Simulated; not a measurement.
Reaction (redistribution): `C[SiH](F)[SiH2]Cl` + `O[SiH2]O[SiH2]Cl` → `C[SiH](F)[SiH2]O` + `Cl[SiH2]O[SiH2]Cl`

Program: an electronic-structure code. Geometries: PBE0-D4/def2-TZVP. ΔE: electronic, gas phase. CCSD(T)/CBS is the MP2 limit (def2-TZVPP, def2-QZVPP) plus CCSD(T) − MP2 in def2-TZVPP, frozen cores. Each species was taken in one conformer, which may not be the lowest.

```tsv
species	MP2/def2-SVP energy (Eh)
`C[SiH](F)[SiH2]Cl`	-1178.49763
`O[SiH2]O[SiH2]Cl`	-1190.43890
`C[SiH](F)[SiH2]O`	-794.57048
`Cl[SiH2]O[SiH2]Cl`	-1574.35701
```

(1) Work out ΔE.

Largest T1 diagnostic among the species: 0.012.

## Answers

(1) ΔE = (-794.57048) + (-1574.35701) − (-1178.49763) − (-1190.43890) = 0.00904 Eh = +23.7 kJ/mol. CCSD(T)/CBS gives +20.8 kJ/mol.

From BLYP to BHLYP (50 % exact exchange), in def2-TZVPP and without D4, ΔE moves by +3.0 kJ/mol. Leaving LDA and LC-ωPBE aside and taking each functional with its dispersion term where it has one, the values, not all of them listed here, spread over 2.6 kJ/mol, from BLYP-D4 to r2SCAN0-D4. LDA lies +3.1 kJ/mol from PBE without D4.

Wall-clock times of runs on species here (9 to 12 atoms): BLYP-D4/def2-TZVPP single point (4 runs), 1.9 to 6 s each; PBE0-D4/def2-TZVP vibrational analysis (4 runs), 2 to 11 min each. They ran on 4 threads of Intel Xeon at 2.8 GHz (where recorded). Some hosts were shared with other jobs. The program was a development build.
